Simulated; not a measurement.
The astatine anion At-, [Rn], held by a Watson sphere: a shell of charge +1 at radius R that stands for the Madelung well of a crystal (potential energy -1/R inside, -1/r outside, in hartree with lengths in bohr). All-electron calculation, scalar-relativistic Kohn-Sham, PBEsol, spin-polarised, spherical densities, finite nucleus; Fermi nuclear charge, rms radius of each element as measured or else 0.836 A^(1/3) + 0.57 fm. Program: a radial shooting solver on a logarithmic mesh with Libxc functionals. Response by self-consistent Sternheimer equations with the Hartree and adiabatic LDA kernel, the relativistic mass of each level held fixed and spin-orbit coupling left out. The sphere does not respond.

| R (bohr) | e(5d) (eV) | e(6s) (eV) | e(6p) (eV) | <r> 6p (bohr) | sum of <r^2> (bohr^2) | X-ray form factor at sin(theta)/lambda = 0.3 1/angstrom | alpha (bohr^3) |
|---|---|---|---|---|---|---|---|
| 3.72 | -38.187 | -18.392 | -6.261 | 2.747 | 89.22 | 63.678 | 56.39 |
| 3.96 | -37.995 | -18.159 | -6.037 | 2.766 | 90.06 | 63.684 | 59.43 |
| 4.2 | -37.806 | -17.937 | -5.818 | 2.782 | 90.80 | 63.688 | 62.41 |
| 4.34 | -37.697 | -17.813 | -5.693 | 2.790 | 91.19 | 63.690 | 64.11 |
| 5.23 | -37.039 | -17.098 | -4.965 | 2.827 | 93.10 | 63.695 | 73.90 |

Time and hardware: 5 timed runs behind this took 0.59 to 1.1 s of wall time each (median 0.6 s), on one thread (processor not recorded).
